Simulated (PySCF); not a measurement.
Computed properties of B(H)2(OH)(NH3) (BH6NO), SMILES BO.N (of its parts, which are bonded in the computed structure), neutral, multiplicity 1

B(H)2(OH)(NH3) (BH6NO), SMILES OB.N (of its parts, which are bonded in the computed structure), neutral, multiplicity 1. Coordinates come from a PBE0-D3(BJ)/def2-TZVP optimisation. One conformer was computed; it need not be the lowest. All values are computed for the isolated molecule unless a solvent is named; none is compared with measurement here.

**Structure.** All 21 harmonic modes at PBE0-D3(BJ)/def2-TZVP (PySCF) are real, so it is a minimum.

**Vibrations.** The strongest infrared lines (harmonic, unscaled, degenerate partners summed) lie at 2446 cm⁻¹ (298 km/mol, H 89 %, B 11 %), 2409 cm⁻¹ (188 km/mol, H 95 %), 1293 cm⁻¹ (162 km/mol, H 84 %, N 16 %). The softest mode is at 180 cm⁻¹ and the zero-point energy is 47.7 kcal/mol.

**Electronic structure.** M06-2X/def2-TZVPD (PySCF) places the frontier levels at -8.56 and -0.21 eV, a gap of 8.35 eV, and gives a dipole moment of 4.84 D and a mean polarisability of 34.9 bohr³.

**Excitations.** TDDFT-CAM-B3LYP/def2-SVPD (PySCF) has S1 at 6.23 eV (199 nm, f = 0.019, weak); the most intense of the 10 singlets computed lies at 8.73 eV (f = 0.08). T1 (TDA) is at 6.06 eV. No vertical singlet excitation falls in the visible range (under 3.1 eV).

**NMR.** GIAO shifts at B3LYP/pcSseg-1 (PySCF) (non-relativistic, atoms alike by connectivity averaged): ¹H from 0.9 to 3.3 ppm against TMS; ¹¹B at -16.4 ppm against BF3.
